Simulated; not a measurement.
Cd, 48 electrons, occupied as [Kr] 4d10 5s2.

Method: scalar-relativistic Kohn-Sham, PBE, spin-polarised, spherical densities, point nucleus; computed with a radial shooting solver on a logarithmic mesh with Libxc functionals.

Energy parts (hartree):
total: -5594.65385
kinetic: 5821.74715
electron-nucleus: -13527.12579
Hartree: 2265.02326
exchange-correlation: -154.29847

Orbitals (lengths in bohr, moments of r in powers of bohr; <r^-3> diverges for s and p1/2):
| orbital | occ. | eigenvalue (hartree) | <1/r> | <r^-3> |
|---|---|---|---|---|
| 1s | 2 | -974.8042 | 50.64 | - |
| 2s | 2 | -144.7207 | 11.52 | - |
| 2p | 6 | -129.8540 | 11.11 | 4068 |
| 3s | 2 | -26.97288 | 4.063 | - |
| 3p | 6 | -22.09628 | 3.869 | 735.9 |
| 3d | 10 | -14.46590 | 3.642 | 100.8 |
| 4s | 2 | -3.89242 | 1.572 | - |
| 4p | 6 | -2.46101 | 1.416 | 124.8 |
| 4d | 10 | -0.43118 | 1.053 | 10.24 |
| 5s | 2 | -0.20799 | 0.4432 | - |

The highest occupied level is 5s at -5.660 eV. The density falls to 0.001 e/bohr^3 at r = 4.38 bohr. Summed over all electrons, <r^2> = 50.59 bohr^2, which gives a Langevin (diamagnetic) susceptibility term of -40.1 x 10^-6 cm^3/mol.

Run time: the run behind this took 0.29 s of wall time on one thread (processor not recorded).
